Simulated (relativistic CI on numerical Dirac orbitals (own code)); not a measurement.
## Ions with 72 electrons, Hf I to Fr XVI

Calculated at this level of theory: Dirac-Coulomb-Breit CI, separate exchange-only KLI orbitals for each configuration, QED by a radiative potential, valence Slater integrals scaled by 0.9, P86 correlation energy added to each configuration (own radial code, finite nucleus).

Configurations in the expansion (outside the closed core [Kr] 4d10 4f14): 5s2 5p6 5d4, 5s2 5p6 5d2 6s2, 5s2 5p6 5d3 6s, 5s2 5p6 5d3 5f, 5s2 5p5 5d5, 5s 5p6 5d5, 5s2 5p6 5d3 6d. Levels of other configurations are missing.

Energies above each ion's lowest level, in cm⁻¹. Levels are followed by their leading LS label, which can pass from one level to another where the coupling changes.

```tsv
Ion	5s2 5p6 5d4 5D_0	5s2 5p6 5d4 5D_1	5s2 5p6 5d4 5D_2	5s2 5p6 5d4 5D_3	5s2 5p6 5d4 3P_1
Hf I					
Ta II	11555.6	11979.5	12182.2	13512.1	
Re IV	0.0	2347.9	4820.9	7047.8	18877.0
Os V	0.0	3537.0	6912.2	9746.4	24123.9
Ir VI	0.0	5047.8	9444.4	12875.7	29293.5
Pt VII	0.0	6870.4	12388.5	16390.5	34730.0
Au VIII	0.0	8998.4	15721.6	20252.3	40564.7
Hg IX	0.0	11427.2	19422.4	24425.4	46862.2
Tl X	0.0	14154.6	23471.0	28879.5	53661.1
Pb XI	47506.2	17181.0	27850.1	33591.7	60989.7
Bi XII	?	?	?	?	?
At XIV	70058.8	28091.5	42849.1	49185.3	86384.6
Rn XV	78844.2	32360.3	48449.0	54878.3	96059.8
Fr XVI	88294.2	36959.0	54348.7	60836.8	106377.0
```

(1) Fill in the row of Bi XII.

In the calculation the lowest level changes from 5s2 5p6 5d2 6s2 3F_2 to 5s2 5p6 5d3 6s 5F_1 at Ta II; from 5s2 5p6 5d3 6s 5F_1 to 5s2 5p6 5d4 5D_0 at Re IV.

The members near neutrality are the least accurate: they can be off by several eV, miss lower levels of configurations outside the list, or start from a wrong lowest level.

## Answers

(1) 5s2 5p6 5d4 5D_0 54407.5, 5s2 5p6 5d4 5D_1 20509.2, 5s2 5p6 5d4 5D_2 32545.7, 5s2 5p6 5d4 5D_3 38548.5, 5s2 5p6 5d4 3P_1 68871.8 (cm⁻¹).

Cost: 14 timed runs behind this needed 0.76 to 1.3 s of wall time each (median 0.82 s), on one thread (processor not recorded).
